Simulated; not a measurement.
All-electron atom: Sm4+ in [Xe] 4f4.

All-electron calculation, scalar-relativistic Kohn-Sham, BLYP, spin-polarised, spherical densities, finite nucleus; open shells are filled with parallel spins first (spin-orbit coupling, left out, can overturn this in heavy ions); Fermi nuclear charge, rms radius 5.0819 fm. Program: a radial shooting solver on a logarithmic mesh with Libxc functionals.

Energy parts (hartree):
| part | energy |
|---|---|
| total | -10424.4075 |
| kinetic | 11142.5643 |
| electron-nucleus | -25266.5770 |
| Hartree | 3933.9675 |
| exchange-correlation | -234.3623 |

Orbitals (lengths in bohr, moments of r in powers of bohr):
orbital  occ.  eigenvalue (hartree)      <r>      <r^2>      <r^4>
1s up       1             -1717.266  0.02274  0.0007049  1.317e-06
1s down     1             -1717.266  0.02274  0.0007049  1.317e-06
2s up       1             -282.2405  0.09701    0.01111  0.0002121
2s down     1             -282.2395  0.09701    0.01111  0.0002121
2p up       3             -252.0036  0.08547   0.008917  0.0001573
2p down     3             -252.0030  0.08547   0.008917  0.0001572
3s up       1             -63.41456   0.2551    0.07433   0.008342
3s down     1             -63.35988   0.2549    0.07425   0.008321
3p up       3             -53.96144   0.2534    0.07443   0.008727
3p down     3             -53.90710   0.2533    0.07433   0.008701
3d up       5             -41.14438   0.2311    0.06284   0.007050
3d down     5             -41.10237   0.2309    0.06271   0.007018
4s up       1             -14.19231   0.5772     0.3758     0.2049
4s down     1             -14.05674   0.5772     0.3759     0.2051
4p up       3             -11.07155   0.6101     0.4230     0.2666
4p down     3             -10.93722   0.6103     0.4233     0.2673
4d up       5              -6.68805   0.6629     0.5089     0.4174
4d down     5              -6.55632   0.6638     0.5106     0.4217
4f up       4              -1.94768   0.8404     0.8824      1.759
4f down     0              -1.82904   0.8575     0.9260      1.991
5s up       1              -3.22086    1.337      2.002      5.782
5s down     1              -3.15644    1.350      2.040      6.011
5p up       3              -2.39879    1.517      2.589      9.890
5p down     3              -2.35026    1.535      2.649      10.37

The highest occupied level is 4f up at -52.999 eV. The spin density at the nucleus is 0.407 e/bohr^3 (1s 0.008, 2s -0.483, 3s -8.414, 4s 1.008, 5s 8.289). The electron density at the nucleus is 5.571e+05 e/bohr^3 (large components only). For comparison, the ionisation energy in NIST's Atomic Spectra Database is 62.7 eV (semi-empirical). In exact Kohn-Sham theory the highest level is minus the ionisation energy, but local and semilocal functionals leave it too shallow, through self-interaction and a potential that decays too fast; potentials with the right tail come closer. Summed over all electrons, <r^2> = 32.97 bohr^2, which gives a Langevin (diamagnetic) susceptibility term of -26.1 x 10^-6 cm^3/mol.

Time and hardware: the run behind this took 0.31 s on one thread (processor not recorded).
